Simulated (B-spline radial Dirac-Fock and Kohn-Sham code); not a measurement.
# Scattering functions of Es⁷⁶⁺

System: the Es⁷⁶⁺ ion in the configuration 1s2 2s2 2p6 3s2 3p6 3d5.

Level of theory: Dirac-Fock orbitals of the configuration average with a finite nucleus; a radial finite-basis atomic code. f₀ is the Fourier transform of the spherical electron density, S the Waller-Hartree incoherent function, and s = sin θ/λ. The electron scattering factor follows from the Mott-Bethe formula f_e = 0.023934 Å⁻¹·(Z − f₀)/s².

| s (Å⁻¹) | f₀ | S | f_e (Å) |
| --- | --- | --- | --- |
| 0 | 23.000 | 0.000 | – |
| 0.05 | 22.995 | 0.005 | 727.639 |
| 0.06 | 22.993 | 0.007 | 505.319 |
| 0.08 | 22.988 | 0.012 | 284.262 |
| 0.1 | 22.981 | 0.018 | 181.944 |
| 0.12 | 22.972 | 0.026 | 126.364 |
| 0.16 | 22.951 | 0.046 | 71.100 |
| 0.2 | 22.924 | 0.072 | 45.520 |
| 0.25 | 22.881 | 0.113 | 29.149 |
| 0.32 | 22.805 | 0.184 | 17.809 |
| 0.41 | 22.681 | 0.300 | 10.866 |
| 0.52 | 22.491 | 0.479 | 6.772 |
| 0.66 | 22.188 | 0.761 | 4.220 |
| 0.83 | 21.734 | 1.179 | 2.684 |
| 1.06 | 20.987 | 1.858 | 1.662 |
| 1.34 | 19.904 | 2.820 | 1.054 |
| 1.7 | 18.314 | 4.190 | 0.668 |
| 2.15 | 16.174 | 5.969 | 0.429 |
| 2.73 | 13.469 | 8.148 | 0.275 |
| 3.46 | 10.570 | 10.501 | 0.177 |
| 4.38 | 8.020 | 12.810 | 0.114 |
| 5.55 | 6.234 | 14.933 | 0.072 |
| 7.04 | 5.079 | 16.832 | 0.045 |

f₀ starts at the number of electrons, 23, and has fallen to half at s ≈ 3.23 Å⁻¹. The sum of ⟨r²⟩ over the electrons is 0.2597 bohr². For an ion f_e diverges as s goes to zero, because of the net charge.

Values without a named source are computed, but for edge energies of neutral atoms, which are taken from tables.
